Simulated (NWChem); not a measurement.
C$_{2}$H$_{6}$Al$_{2}$F$_{4}$O$_{2}$; SMILES of its parts [F][Al]([O]C)[F].[O]([Al]([F])[F])C

```xyz
16

Al     0.0000     0.0000    -1.3828
Al     0.0000     0.0000     1.3828
O     -0.1675     1.1859     0.0000
C     -0.2507     2.6048    -0.0001
H      0.2561     3.0044    -0.8900
H     -1.3039     2.9215    -0.0028
H      0.2507     3.0042     0.8931
F      1.3904     0.2520    -2.2547
F     -1.3904    -0.2520    -2.2547
O      0.1675    -1.1859     0.0000
C      0.2507    -2.6048    -0.0001
H     -0.2507    -3.0042     0.8931
H     -0.2561    -3.0044    -0.8900
H      1.3039    -2.9215    -0.0028
F      1.3903     0.2522     2.2548
F     -1.3903    -0.2522     2.2548
```
Atoms are numbered in this order, from 1.

Computed with NWChem. Pople sets run with spherical d functions. Coordinates come from a PBE0/def2-SVP optimisation. Not confirmed as a minimum by frequencies. B3LYP is NWChem's, with the RPA form of VWN correlation.

For level B3LYP/6-311G**:

```
Quantity          Value
----------------  -----
orbital gap (eV)   8.67
```

What are these values for level B3LYP/6-31+G*?

The orbital gap (eV) comes out as 8.42.
